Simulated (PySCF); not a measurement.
Computed properties of Al(H)2(F)(SH2) (AlFH4S), SMILES S.[F][AlH2] (of its parts, which are bonded in the computed structure), neutral, multiplicity 1

Al(H)2(F)(SH2) (AlFH₄S), SMILES S.[F][AlH2] (of its parts, which are bonded in the computed structure), neutral, multiplicity 1. Geometry optimised at B3LYP-D3(BJ)/def2-TZVP. Other conformers were not sampled. All values are computed for the isolated molecule unless a solvent is named; none is compared with measurement here.

**Structure.** The optimised structure has Cs symmetry. All 15 harmonic modes at B3LYP-D3(BJ)/def2-TZVP (PySCF) are real, so it is a minimum.

**Vibrations.** The strongest infrared lines (harmonic, unscaled, degenerate partners summed) lie at 679 cm⁻¹ (468 km/mol, H 91 %), 1931 cm⁻¹ (291 km/mol, H 95 %), 808 cm⁻¹ (246 km/mol, H 45 %, Al 32 %, F 23 %). The softest mode is at 99 cm⁻¹ and the zero-point energy is 21.4 kcal/mol.

**Electronic structure.** HF/def2-TZVPD (PySCF) places the frontier levels at -11.30 and 0.96 eV, a gap of 12.26 eV, and gives a dipole moment of 3.64 D and a mean polarisability of 48.1 bohr³.

**Excitations.** TDA-PBE0/def2-SVPD (PySCF) has S1 at 6.37 eV (195 nm, f = 0.005, weak); the most intense of the 10 singlets computed lies at 8.15 eV (f = 0.21). T1 (TDA) is at 6.07 eV, 0.30 eV under S1. No vertical singlet excitation falls in the visible range (under 3.1 eV).

**NMR.** GIAO shifts at PBE0/pcSseg-2 (PySCF) (non-relativistic, atoms alike by connectivity averaged): ¹H from 2.7 to 4.6 ppm against TMS; ¹⁹F at -188.5 ppm against CFCl3.
